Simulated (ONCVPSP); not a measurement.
Pseudopotential generation for antimony: ONCV, PBE, scalar-relativistic.

* Element: antimony
* Generator: ONCVPSP 4.0.1
* Type: optimised norm-conserving Vanderbilt (ONCV)
* Functional: PBE
* Relativity: scalar-relativistic
* Frozen core: [Kr] 4d10
* Valence charge: 5
* Reference configuration: 5s2 5p3
* Partial waves: 5s: rc 1.75 bohr, ncon 4, nbas 8, qcut 3.8 1/bohr, 2 projectors, debl 2.8 Ha; 5p: rc 1.90 bohr, ncon 3, nbas 7, qcut 4.6 1/bohr, 2 projectors, debl 2.2 Ha
* Local potential: polynomial inside 1.70 bohr (lpopt 2, dvloc0 6 Ha)
* Core correction: Teter function fitted to the true core (icmod 2), fcfact 0.3

Problem. Is a potential produced?

Solution. No. ONCVPSP 4.0.1 stopped with "ERROR pspot: first pseudo wave function has node, program will stop": the optimised pseudo-wave of the first projector has a node, so the radial equation cannot be inverted for a potential. It happened in the s channel.

Timing: the ONCVPSP run behind this lasted 0.21 s of wall time on one thread (processor not recorded).
